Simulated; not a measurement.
Compare A (`OC(F)([SiH3])CF`) with its isomer B (`C[SiH](F)OCF`).

Program: an electronic-structure code. Geometries: PBE0-D4/def2-TZVP. ΔE: electronic, gas phase. CCSD(T)/CBS is the MP2 limit (def2-TZVPP, def2-QZVPP) plus CCSD(T) − MP2 in def2-TZVPP, frozen cores. Functionals use def2-TZVPP. B3LYP here is the variant with VWN-RPA as its local correlation; programs differ in this. One conformer a species, not always the lowest.

Q: Which isomer does CCSD(T)/CBS put lower? Give the gap. (Best estimate.)

A: The calculation gave: B, by 387.5 kJ/mol.

Q: Give E(B) − E(A) in kJ/mol with ωB97M-V, r2SCAN-D4, CCSD(T)/def2-TZVPP, HF/def2-TZVPP, B2PLYP, PBE0-D4, B3LYP. (An estimate is asked.)

A: Computed: ωB97M-V -379.2, r2SCAN-D4 -380.4, CCSD(T)/def2-TZVPP -383.0, HF/def2-TZVPP -404.9, B2PLYP -389.1, PBE0-D4 -369.9, B3LYP -381.3. None reverses the order clearly.

Largest T1 diagnostic: 0.012.

From PBE to PBE0 (25 % exact exchange), in def2-TZVPP and without D4, E(B) − E(A) moves by −13.8 kJ/mol. In def2-TZVPP, CCSD(T) changes the Hartree–Fock value by +21.9 kJ/mol (the triples alone add +4.9 kJ/mol) and MP2 changes it by +5.6 kJ/mol.

Wall-clock times of runs on species here (12 atoms): PBE0-D4/def2-TZVPP single point (2 runs), 2.8 to 3.6 s each; B97M-V/def2-TZVPP single point, 9.5 s; PBE0-D4/def2-TZVP relaxation (2 runs), 31 to 44 s each; CCSD(T)/def2-TZVPP single point (2 runs), 4.9 to 6.1 min each. They ran on 4 threads of Arm Neoverse V2. The hosts were shared, and the program was a development build.
